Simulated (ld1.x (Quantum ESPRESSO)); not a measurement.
**krypton (Kr): TM pseudisation with PBE, scalar-relativistic reference atom.**

Input for ld1.x (Quantum ESPRESSO) 7.5:

```
&input
   title='Kr', zed=36., rel=1, dft='PBE', iswitch=3,
   config='[Ar] 3d10 4s2 4p4',
   nld=2, rlderiv=1.25, eminld=-5.0, emaxld=5.0, deld=0.02
 /
 &inputp
   pseudotype=2, tm=.true., lloc=0,
   nlcc=.true., rcore=0.60,
   file_pseudopw='Kr.UPF', file_wfcaegen='ae.wfc', file_wfcncgen='nc.wfc', file_beta='beta', file_chi='chi'
 /
2
4P  2  1   4.00   0.00  1.15  1.15  0.0
4S  1  0   2.00   0.00  1.05  1.05  0.0
 &test
   configts(1)='4s2 4p4'
 /
```

Command:

```bash
ld1.x < Kr.in > Kr.out
```

Output (shortened: banner, matrices, multipoles, cross overlaps and the repeated all-electron block are left out):

```
Program LD1 v.7.5
     --------------------------- All-electron run ----------------------------

     Kr
     scalar relativistic calculation

     atomic number is 36.00
     dft =PBE   lsd =0 sic =0 latt =0  beta=0.20 tr2=1.0E-14
     Exchange-correlation= PBE
                           (   1   4   3   4   0   0   0)
     mesh =1217 r(mesh) = 101.13751 a.u. xmin = -7.00 dx = 0.01250
     1 Ry =  13.60569312 eV, c = 137.03599908

     n l     nl                  e(Ry)          e(Ha)          e(eV)
     1 0     1S 1( 2.00)     -1042.5501      -521.2750    -14184.6164
     2 0     2S 1( 2.00)      -138.9252       -69.4626     -1890.1739
     2 1     2P 1( 6.00)      -123.0517       -61.5258     -1674.2036
     3 0     3S 1( 2.00)       -21.2736       -10.6368      -289.4419
     3 1     3P 1( 6.00)       -16.2179        -8.1089      -220.6556
     3 2     3D 1(10.00)        -7.8519        -3.9259      -106.8301
     4 0     4S 1( 2.00)        -3.3866        -1.6933       -46.0776
     4 1     4P 1( 4.00)        -2.2769        -1.1384       -30.9782

     final scf error:  2.7E-16 reached in  37 iterations

     Etot =   -5577.634126 Ry,   -2788.817063 Ha,  -75887.578271 eV

     Ekin =    5705.416248 Ry,    2852.708124 Ha,   77626.142613 eV
     Encl =  -13391.538105 Ry,   -6695.769052 Ha, -182201.157901 eV
     Eh   =    2299.875489 Ry,    1149.937744 Ha,   31291.400121 eV
     Exc  =    -191.387758 Ry,     -95.693879 Ha,   -2603.963103 eV

     normalization and overlap integrals

     s(1S/1S) =  1.000000  <r> =   0.0415  <r2> =    0.0023  r(max) =   0.0271
     s(2S/2S) =  1.000000  <r> =   0.1835  <r2> =    0.0397  r(max) =   0.1540
     s(2P/2P) =  1.000000  <r> =   0.1601  <r2> =    0.0314  r(max) =   0.1229
     s(3S/3S) =  1.000000  <r> =   0.5301  <r2> =    0.3230  r(max) =   0.4684
     s(3P/3P) =  1.000000  <r> =   0.5403  <r2> =    0.3415  r(max) =   0.4625
     s(3D/3D) =  1.000000  <r> =   0.5546  <r2> =    0.3787  r(max) =   0.4133
     s(4S/4S) =  1.000000  <r> =   1.5012  <r2> =    2.5585  r(max) =   1.3218
     s(4P/4P) =  1.000000  <r> =   1.7379  <r2> =    3.4629  r(max) =   1.4792

     ------------------------ End of All-electron run ------------------------

     --------------------- Generating NC pseudopotential ---------------------

      Generating local pot.: lloc=0, matching radius rcloc =   1.0500

      Computing core charge for nlcc:

       r > 0.60 : true rho core
       r < 0.60 : rho core = a sin(br)/r    a=  68.56  b=   4.04

      Integrated core pseudo-charge :  16.73

      Wfc   4P  rcut= 1.152  Using Troullier-Martins method

     ------------------- End of pseudopotential generation -------------------

     Computing logarithmic derivative in   1.24951
     Computing logarithmic derivative in   1.24951
     Computing the partial wave expansion
       no projector for channel:   0
     R is outside the sphere for l=    1 j= 0.00

     ---------------------- Testing the pseudopotential ----------------------

     Kr
     scalar relativistic calculation

     atomic number is 36.00   valence charge is  8.00
     dft =PBE   lsd =0 sic =0 latt =0  beta=0.20 tr2=1.0E-14
     mesh =1217 r(mesh) = 101.13751 xmin = -7.00 dx = 0.01250

     n l     nl             e AE (Ry)        e PS (Ry)    De AE-PS (Ry)
     1 0     4S   1( 2.00)       -3.38664       -3.38662       -0.00002
     2 1     4P   1( 4.00)       -2.27685       -2.27682       -0.00003

     eps = 6.9E-15  iter = 16

     Etot =   -5577.634126 Ry,   -2788.817063 Ha,  -75887.578271 eV
     Etotps =   -85.419594 Ry,     -42.709797 Ha,   -1162.192783 eV

     Ekin =      10.511068 Ry,       5.255534 Ha,     143.010360 eV
     Encl =     -57.094819 Ry,     -28.547409 Ha,    -776.814582 eV
     Ehrt =      19.490231 Ry,       9.745116 Ha,     265.178107 eV
     Ecxc =     -57.454599 Ry,     -28.727300 Ha,    -781.709645 eV
     (Ecc =     -51.179958 Ry,     -25.589979 Ha,    -696.338807 eV)
     Epseu=      -0.871475 Ry,      -0.435738 Ha,     -11.857023 eV

     ---------------------- End of pseudopotential test ----------------------
```

Note: ghost state, extra bound levels that the all-electron valence spectrum of the same l lacks: p at -28.8 eV. A true bound ghost makes a file unfit for plane-wave use.

Generation and configuration tests took about 1.5 s on one core of a shared server CPU.
